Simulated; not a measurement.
Ideal-gas functions of ClFHSSi, SMILES `F[SiH]([S])Cl` radical at 400 K and 1 bar, from a frequency run at PBE0-D4/def2-TZVP.

Molar mass 115.61 g/mol, point group C1 (symmetry number 1), electronic degeneracy 2, moments of inertia 113.842, 192.707, 282.751 u Å². Harmonic wavenumbers (cm⁻¹, unscaled): 131, 206, 285, 515, 568, 735, 825, 918, 2283.

Use S(trans) = R[1.5 ln M + 2.5 ln T − 1.1517]; rotational temperatures θ = 24.2544 K / I; S(rot) = R[ln(√π/σ · √(T³/θAθBθC)) + 1.5]; for each mode x = 1.438777 ν̃/T, S = R[x/(eˣ − 1) − ln(1 − e⁻ˣ)] and H = RT x/(eˣ − 1); 1 cm⁻¹ = 0.0119627 kJ/mol; R = 8.31446 J/(mol·K).

Question: By hand: the entropy, in J/(mol·K).

Answer: Translation 174.2. Rotation: θ = 0.2131, 0.1259, 0.0858 K, giving 117.2. Vibration, mode by mode: 14.65, 10.99, 8.46, 4.28, 3.68, 2.30, 1.78, 1.36, 0.02, in all 47.5. Electronic 5.8. Sum 344.7 J/(mol·K).

Question: By hand: H − E and G − E in kJ/mol, counted from the electronic energy.

Answer: Zero-point energy ½ × 6466 × 0.0119627 = 38.7; thermal vibration 10.5; translation, rotation and pV give 4 RT = 13.3. H − E = 62.5 kJ/mol, and G − E = 62.5 − 400 × 344.7/1000 = -75.4 kJ/mol.

Vibration gives 14 % of the entropy, 14.6 J/(mol·K) of it from the mode under 150 cm⁻¹: soft modes count most, and the harmonic formula is weakest for them. The sum counts one conformer and one mirror image; others add a mixing term.

Wall times of runs on this molecule (5 atoms): PBE0-D4/def2-TZVP relaxation, 1.7 min; PBE0-D4/def2-TZVP vibrational analysis, 2.6 min. They ran on 2 threads (processor not recorded). The program was a development build.
